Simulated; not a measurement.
A geometry optimisation was started from the structure below. C2H8Cl2Si2 (intended: SMILES CC[Si]([SiH3])(Cl)Cl), positions of C1 and Si3 exchanged.

```xyz
14

C      0.3214     1.0111     0.4779
C     -1.1230    -0.1653     0.7043
Si    -1.5590    -0.7811    -0.6195
Si     2.1010    -0.0867    -0.3095
Cl     0.8106     1.8531     2.3308
Cl    -0.1992     2.5408    -0.8547
H     -0.7317    -1.3731    -1.0644
H     -1.8717     0.0109    -1.3324
H     -2.4212    -1.4585    -0.4450
H     -0.8215    -0.9704     1.4070
H     -1.9720     0.3958     1.1482
H      1.7860    -0.6425    -1.6336
H      3.2344     0.8428    -0.4235
H      2.4461    -1.1769     0.6145
```
Charge 0, spin multiplicity 1.

**Question.** Where does a relaxation with PBE0/def2-TZVP, restricted take it?

**Answer.** After 10 energy evaluations the energy has fallen by 284.9 kcal/mol and it rearranges, SMILES [SiH3]CC([SiH3])(Cl)Cl. Against the start: Newly counted as bonds: C1–C2 (1.88 → 1.51 Å). The end point (C1): minimum.

Final geometry:
```xyz
14

C      0.3778     0.8897     0.5035
C     -0.8399     0.0217     0.7295
Si    -1.6204    -0.8468    -0.7619
Si     1.9476     0.0397    -0.1740
Cl     0.8835     1.6077     2.0808
Cl    -0.0151     2.2276    -0.6249
H     -0.6413    -1.7486    -1.4219
H     -2.1508     0.1187    -1.7534
H     -2.7383    -1.6670    -0.2262
H     -0.5725    -0.7550     1.4546
H     -1.6235     0.6264     1.1998
H      1.6904    -0.4385    -1.5546
H      3.0419     1.0345    -0.1640
H      2.2607    -1.1100     0.7128
```

Another start of this set ends 85.2 kcal/mol lower at this level (the intended structure, SMILES CC[Si]([SiH3])(Cl)Cl; C1). Bonds are judged by distance (1.2 times the sum of covalent radii, 1.32 for bridging hydrogen, 1.5 where pieces are held stiffly; atoms across a flat four-ring of two O, N, S or halogen bridges, and doubly bridged s-block atoms, are not joined).
